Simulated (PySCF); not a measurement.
# Electron correlation in Ra (radium, neutral)

[Rn] 6d2, high-spin 3F determinant (an excited configuration). All numbers are calculated (PySCF 2.14, scalar relativity by spin-free X2C-1e, in aug-cc-pwCVTZ-X2C (12s11p9d5f, 125 functions)). Frozen: [Xe] 4f14 5d10; 10 electrons correlated.

```csv
level,correlation energy (mhartree)
CCSD,-179.04
(T),-5.47
CCSD(T),-184.51
```

Diagnostics: T1 = 0.015, D1 = 0.0454, largest double amplitude 0.038.

Spin-orbit coupling, absent here, splits the open shell strongly.

Cost of the coupled-cluster step: about 70 core-seconds, for 10 correlated electrons.

Iterations:

```
CC2 = 0
CCSD nocc = (np.int64(6), np.int64(4)), nmo = (86, 86)
frozen orbitals [[0, 1, 2, 3, 4, 5, 6, 7, 8, 9, 10, 11, 12, 13, 14, 15, 16, 17, 18, 19, 20, 21, 22, 23, 24, 25, 26, 27, 28, 29, 30, 31, 32, 33, 34, 35, 36, 37, 38], [0, 1, 2, 3, 4, 5, 6, 7, 8, 9, 10, 11, 12, 13, 14, 15, 16, 17, 18, 19, 20, 21, 22, 23, 24, 25, 26, 27, 28, 29, 30, 31, 32, 33, 34, 35, 36, 37, 38]]
max_cycle = 100
direct = 0
conv_tol = 1e-08
conv_tol_normt = 1e-06
diis_space = 8
diis_start_cycle = 0
Init t2, MP2 energy = -0.163027669882925
Init E_corr(UCCSD) = -0.163027669899322
cycle = 1  E_corr(UCCSD) = -0.17478182834241  dE = -0.0117541584  norm(t1,t2) = 0.0520174
cycle = 2  E_corr(UCCSD) = -0.177837451120468  dE = -0.00305562278  norm(t1,t2) = 0.0196507
cycle = 3  E_corr(UCCSD) = -0.179226729106749  dE = -0.00138927799  norm(t1,t2) = 0.0100165
cycle = 4  E_corr(UCCSD) = -0.179052930740742  dE = 0.000173798366  norm(t1,t2) = 0.00217628
cycle = 5  E_corr(UCCSD) = -0.179026594505234  dE = 2.63362355e-05  norm(t1,t2) = 0.000719471
cycle = 6  E_corr(UCCSD) = -0.17904566301714  dE = -1.90685119e-05  norm(t1,t2) = 0.000220323
cycle = 7  E_corr(UCCSD) = -0.179043755048447  dE = 1.90796869e-06  norm(t1,t2) = 4.67221e-05
cycle = 8  E_corr(UCCSD) = -0.179043622127037  dE = 1.32921411e-07  norm(t1,t2) = 1.37754e-05
cycle = 9  E_corr(UCCSD) = -0.179043637474081  dE = -1.53470444e-08  norm(t1,t2) = 6.09219e-06
cycle = 10  E_corr(UCCSD) = -0.179043583151803  dE = 5.4322278e-08  norm(t1,t2) = 8.60464e-06
cycle = 11  E_corr(UCCSD) = -0.179043638514556  dE = -5.53627534e-08  norm(t1,t2) = 3.56894e-06
cycle = 12  E_corr(UCCSD) = -0.179043639054437  dE = -5.39881168e-10  norm(t1,t2) = 5.47585e-07
UCCSD converged
E(UCCSD) = -24971.78047759735  E_corr = -0.1790436390544375
UCCSD(T) correction = -0.0054697088395907
```
